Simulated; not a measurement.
The structure below was handed to an optimiser as a first guess. O3Ti2, start arrangement: zigzag chain, atoms in the order O-O-Ti-O-Ti.

```xyz
5

O     -0.4167     0.0000    -3.6253
O      0.6251     0.0000    -1.8127
Ti    -0.4167     0.0000     0.0000
O      0.6251     0.0000     1.8127
Ti    -0.4167     0.0000     3.6253
```
Charge 0, spin multiplicity 1.

### Question
What does the optimisation end at, by B3LYP (VWN5)-D3(BJ)/def2-TZVP, restricted as run?

### Answer
After 28 energy evaluations the energy has fallen by 199.3 kcal/mol and the atoms rearrange to a network that is three-dimensional, 6 bonds (3 O with 2 neighbours, 1 Ti with 2 neighbours, 1 Ti with 4 neighbours). Against the start: Newly counted as bonds: O1–O2 (2.09 → 1.47 Å), O1–Ti3 (3.63 → 1.84 Å). The end point (C1): minimum.

Final geometry:
Distances (Å): O1–O2 1.467, O1–Ti3 1.837, O2–Ti3 1.819, Ti3–O4 1.946, Ti3–Ti5 2.489, O4–Ti5 1.732; angles (°): O2–O1–Ti3 65.7, O1–O2–Ti3 67.0, O1–Ti3–O2 47.3, O1–Ti3–O4 154.8, O1–Ti3–Ti5 110.9, O2–Ti3–O4 137.8, O2–Ti3–Ti5 120.5, O4–Ti3–Ti5 43.9, Ti3–O4–Ti5 85.0, Ti3–Ti5–O4 51.1.

Another start of this set ends 142.5 kcal/mol lower at this level (three-dimensional, 7 bonds (3 O with 2 neighbours, 2 Ti with 4 neighbours); D3h). The run left the plane of its flat start without a push: numerical noise or an electronic solution of lower symmetry broke it. The multiplicity was held at 1; other spin states were not compared, and one may lie lower. Bonds are judged by distance (1.2 times the sum of covalent radii, 1.32 for bridging hydrogen, 1.5 where pieces are held stiffly; atoms across a flat four-ring of two O, N, S or halogen bridges, and doubly bridged s-block atoms, are not joined).
